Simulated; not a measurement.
All-electron atom: Gd II in [Kr] 4d10 4f7 5s2 5p5.5 5d1 6s1 5f0.5 (fractional occupations, a model configuration).

All-electron calculation, scalar-relativistic Kohn-Sham, exchange-only LDA, spin-polarised, spherical densities, finite nucleus; open shells are filled with parallel spins first (spin-orbit coupling, left out, can overturn this in heavy ions); Fermi nuclear charge, rms radius 5.1569 fm. Program: a radial shooting solver on a logarithmic mesh with Libxc functionals.

Energy parts (eV):
total: -306291.24
kinetic: 328899.04
electron-nucleus: -746962.75
Hartree: 118159.69
exchange: -6387.21

Orbitals (lengths in bohr, moments of r in powers of bohr; r(90%) holds 90 % of the orbital's charge):
| orbital | occ. | eigenvalue (eV) | r(90%) | <r^4> |
|---|---|---|---|---|
| 1s up | 1 | -50055.24 | 0.0397 | 1.144e-06 |
| 1s down | 1 | -50055.19 | 0.0397 | 1.144e-06 |
| 2s up | 1 | -8272.861 | 0.144 | 0.0001820 |
| 2s down | 1 | -8272.695 | 0.144 | 0.0001819 |
| 2p up | 3 | -7367.089 | 0.134 | 0.0001358 |
| 2p down | 3 | -7366.951 | 0.134 | 0.0001358 |
| 3s up | 1 | -1841.139 | 0.359 | 0.007071 |
| 3s down | 1 | -1838.202 | 0.359 | 0.007044 |
| 3p up | 3 | -1560.425 | 0.364 | 0.007407 |
| 3p down | 3 | -1557.507 | 0.364 | 0.007372 |
| 3d up | 5 | -1188.380 | 0.345 | 0.005914 |
| 3d down | 5 | -1186.085 | 0.344 | 0.005873 |
| 4s up | 1 | -379.9041 | 0.795 | 0.1739 |
| 4s down | 1 | -373.2121 | 0.795 | 0.1739 |
| 4p up | 3 | -287.3141 | 0.852 | 0.2279 |
| 4p down | 3 | -280.6566 | 0.852 | 0.2283 |
| 4d up | 5 | -159.1196 | 0.956 | 0.3592 |
| 4d down | 5 | -152.5221 | 0.958 | 0.3627 |
| 5s up | 1 | -60.7534 | 1.90 | 5.671 |
| 5s down | 1 | -56.2446 | 1.93 | 5.977 |
| 5p up | 3 | -37.8276 | 2.25 | 11.05 |
| 5p down | 2.5 | -33.9247 | 2.28 | 11.73 |
| 4f up | 7 | -20.3524 | 1.44 | 2.318 |
| 4f down | 0 | -14.1978 | 1.52 | 3.012 |
| 5d up | 1 | -11.5504 | 3.67 | 77.52 |
| 6s up | 1 | -11.5326 | 4.93 | 256.1 |
| 6s down | 0 | -8.5084 | 5.16 | 305.2 |
| 5d down | 0 | -8.4541 | 3.75 | 87.09 |
| 5f up | 0.5 | -1.9435 | 13.8 | 14750 |
| 5f down | 0 | -0.8974 | 23.9 | 134300 |

The highest occupied level is 5f up at -1.944 eV. The configuration is held as typed, so some empty levels lie below it. The electron density at the nucleus is 6.555e+05 e/bohr^3 (large components only). The spin density at the nucleus is 36.94 e/bohr^3 (1s -0.07, 2s -1.50, 3s -16.30, 4s 1.06, 5s 12.14, 6s 41.62). Summed over all electrons, <r^2> = 102.8 bohr^2, which gives a Langevin (diamagnetic) susceptibility term of -81.4 x 10^-6 cm^3/mol.

Time and hardware: the calculation behind this needed 0.28 s on one thread (processor not recorded).
